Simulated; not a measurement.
`CC(C)(C)C[SiH3]` + `OCS[SiH3]` → `[SiH3]OCS[SiH3]` + `CC(C)(C)C`  (ligand exchange at the Si–C bond)

Program: an electronic-structure code. Geometries: PBE0-D4/def2-TZVP. ΔE: electronic, gas phase. CCSD(T)/CBS adds triple-zeta CCSD(T) − MP2 to the extrapolated MP2 energy (def2 sets, frozen cores). Each species was taken in one conformer, which may not be the lowest.

```tsv
level	ΔE (kJ/mol)
MP2/def2-SVP	-96.7
HF/CBS(def2)	-122.6
```

Problem. What does CCSD(T)/CBS give? (Best estimate.)

Solution. The calculation gave: -95.3 kJ/mol. The listed levels differ from it by -1.4, -27.3 kJ/mol.

Largest T1 diagnostic among the species: 0.012.

From PBE to PBE0 (25 % exact exchange), in def2-TZVPP and without D4, ΔE moves by −4.5 kJ/mol. The D4 term adds +4.4 kJ/mol with B3LYP and +2.4 kJ/mol with PBE0; it sums over pairs of atoms, weighted by their polarisabilities, and B3LYP, whose exchange is more repulsive, gets the larger term. Leaving LDA and LC-ωPBE aside and taking each functional with its dispersion term where it has one, the values, not all of them listed here, spread over 26.2 kJ/mol, from BHLYP-D4 to revPBE-D4. LDA lies +5.0 kJ/mol from PBE without D4.

B3LYP here is the variant with VWN-RPA as its local correlation; programs differ in this.

CCSD(T)/CBS has its own doubt, a few kJ/mol and more with outer-core shells, so smaller differences from it don't rank the levels.

Wall-clock times of runs on species here (10 to 20 atoms): revPBE-D4/def2-TZVPP single point (4 runs), 1.8 to 15 s each on 2 to 4 threads, plus one NVIDIA H100 GPU for 2 of the runs; PBE0-D4/def2-TZVP vibrational analysis (2 runs), 2.4 to 3 min each on 2 to 4 threads. They ran on AMD EPYC 7R13 or Arm Neoverse V1 (where recorded). Some hosts and some GPUs were shared with other jobs. The program was a development build.
